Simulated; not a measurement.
Reactions of CH6F2O2Si2, SMILES `C[SiH](O)[Si](O)(F)F`.

Gas-phase electronic energies from the program, PBE0-D4/def2-TZVP geometries. CBS: MP2 limit from def2 TZ/QZ plus the TZ coupled-cluster correction, frozen cores. This one scheme is used for every species, atoms too. DFT in def2-TZVPP. Open shells (•) are unrestricted, without spin–orbit coupling. Spin–orbit coupling would lower the free atoms: a little for C, F, O, Si. Each species was taken in one conformer, which may not be the lowest.

```csv
reaction,PBE-D4 (kcal/mol)
`C[SiH](O)[Si](O)(F)F` → C• + 2 F• + 6 H• + 2 O• + 2 Si•,1253.4
`C[SiH](O)[Si](O)(F)F` + `O[SiH](O)O` → `O[SiH](O)O[Si](O)(F)F` + `C[SiH2]O`,-28.7
`C[SiH](O)[Si](O)(F)F` → `O[Si](O)(F)F` + `C[SiH]`,51.9
`C[SiH](O)[Si](O)(F)F` + NH₃ → `N[Si](O)(F)F` + `C[SiH2]O`,-14.4
`C[SiH](O)[Si](O)(F)F` + `[SiH3]O[SiH3]` → `C[SiH](O)O[SiH3]` + `O[Si](F)(F)[SiH3]`,-8.9
`C[SiH](O)[Si](O)(F)F` → `O[SiH](F)F` + `C[Si]O`,42.2
`C[SiH](O)[Si](O)(F)F` + `BBO` → `C[SiH](O)BO` + `B[Si](O)(F)F`,7.2
`C[SiH](O)[Si](O)(F)F` + SiH₄ → `C[SiH](O)[SiH3]` + `O[SiH](F)F`,-0.4
`C[SiH](O)[Si](O)(F)F` + H₂ → `C[Si@H](O)[Si@H](O)F` + H–F,33.1
`C[SiH](O)[Si](O)(F)F` → `[CH3]`• + `O[SiH][Si](O)(F)F`•,90.0
```

Problem. Give the CCSD(T)/CBS values in the same order. (Best estimate.)

Solution. The calculation gave: 1247.4, -36.5, 47.2, -20.6, -9.3, 39.7, 4.8, -2.0, 34.3, 94.0 kcal/mol.

Largest T1 diagnostic: 0.014, for `O[SiH][Si](O)(F)F`•.

Wall times of runs on species here (2 to 13 atoms): PBE-D4/def2-TZVPP single point (23 runs), 0.1 to 7.5 s each on 2 to 4 threads, plus one NVIDIA H100 GPU for 3 of the runs; PBE0-D4/def2-TZVP vibrational analysis (19 runs), 0.15 s to 2.7 min each on 2 to 4 threads, plus one NVIDIA H100 GPU for 2 of the runs. They ran on AMD EPYC 7R13 or Arm Neoverse V2 (where recorded). Some hosts and some GPUs were shared, so the times are rough. The program was a development build.
